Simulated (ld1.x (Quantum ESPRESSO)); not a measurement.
## LDA (PZ) TM semilocal dataset for Nd (Z = 60), scalar-relativistic all-electron reference.

```json
{"Element": "neodymium", "Generator": "ld1.x (Quantum ESPRESSO) 7.5", "Type": "norm-conserving Troullier–Martins (semilocal form)", "Functional": "LDA (PZ)", "Relativity": "scalar-relativistic", "Frozen core": "[Xe] 4f3", "Valence charge": "3", "Reference configuration": "5d1 6s1 6p0 (charge +1)", "Partial waves": "6s (bound): rc 2.75 bohr; 5d (bound): rc 2.85 bohr; 5f channel at 0.25 Ry: rc 3.60 bohr; 6p (bound, empty): rc 4.20 bohr", "Local potential": "the p channel", "Core correction": "Bessel-smoothed model core inside 1.85 bohr"}
```

All-electron outer shells of the reference configuration (LDA (PZ), scalar-relativistic, ld1.x):

| shell | level (eV) | outermost node (bohr) | outermost maximum (bohr) |
| --- | --- | --- | --- |
| 4f | -13.26 | – | 0.65 |
| 6s | -9.03 | 1.73 | 3.38 |
| 5d | -8.78 | 0.87 | 2.05 |
| 6p | -5.72 | 2.04 | 4.23 |

What the tests gave:

```json
{
 "Cutoffs needed": "12 Ry and 18 Ry (the cutoffs (Ry, on a coarse ladder) from which the occupation-weighted sum of valence levels, in a spherical-Bessel basis at the reference potential, stays within 10 and 1 mRy of its value at 400 Ry)",
 "Ghost test": "no extra level below or beside the all-electron valence levels (s, d, f, p tested); the semilocal form is local in each channel, so this says nothing of the separable form that plane-wave codes build from it (spherical-Bessel basis up to 400 Ry, 20 bohr box)",
 "Largest excitation error": "-55 meV (all-electron minus pseudo) for 5d0 6s2 6p0, out of 7 test configurations"
}
```

Generation and tests took about 3 s on one core of a shared server CPU.
